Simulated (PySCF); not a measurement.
**State search for BAt⁺**

Unrestricted PBE0; basis B def2-SVPD, At def2-SVPD with ECP60; scalar-relativistic core potentials; PySCF 2.14. Outer shells of the fragments: B+ 2s2; At 5d10 6s2 6p5.

Followed along the bond (rough minima from three points):

```tsv
2Ms+1	unpaired	⟨S²⟩ at the start	R at minimum (Å)	Te (eV)
2	σ ↑	0.77	2.06	0.00
4	σ ↑, π ↑↑	3.76	2.30	2.87
2	π ↑	0.75	none in the scan	≤ 1.31
```

Solutions found at the starting distance of 2.340 Å, counted from the lowest of them; the search is not exhaustive and high or unbound solutions are not listed, so other states can lie among these:

| 2Ms+1 | unpaired | term | E (eV) | ⟨S²⟩ | ⟨Lz²⟩ | μ (D) |
| --- | --- | --- | --- | --- | --- | --- |
| 2 | σ ↑ | ²Σ⁺ | 0.00 | 0.77 | 0.00 | -4.10 |
| 2 | π ↑ | ²Π | 0.91 | 0.75 | 1.01 | -1.79 |
| 4 | σ ↑, π ↑↑ | mixed | 2.34 | 3.76 | 2.01 | -1.77 |
| 4 | σ ↑, π ↑↑ | mixed | 2.53 | 3.76 | 2.00 | -1.90 |
| 2 | σ ↑, π ↑↓ | mixed | 2.66 | 1.75 | 2.01 | -1.94 |
| 2 | π ↑ | ²Π | 3.16 | 0.86 | 1.01 | -4.58 |

A term symbol is given only where ⟨S²⟩ and ⟨Lz²⟩ are close to those of a pure state; real π, δ and φ orbitals otherwise mix terms. A positive dipole points towards At; it is taken about the centre of mass and depends on that origin.

Spin–orbit coupling is left out, which matters for elements this heavy, above all for dissociation energies. Counting both spins, an empty level lies below a filled one in some of these solutions, because spin and occupation are held.

Run time: the PySCF run behind this (2 atoms in its input) took 17 s of wall time on one thread of Arm Neoverse N1. The host was shared with other jobs, which can slow a run.
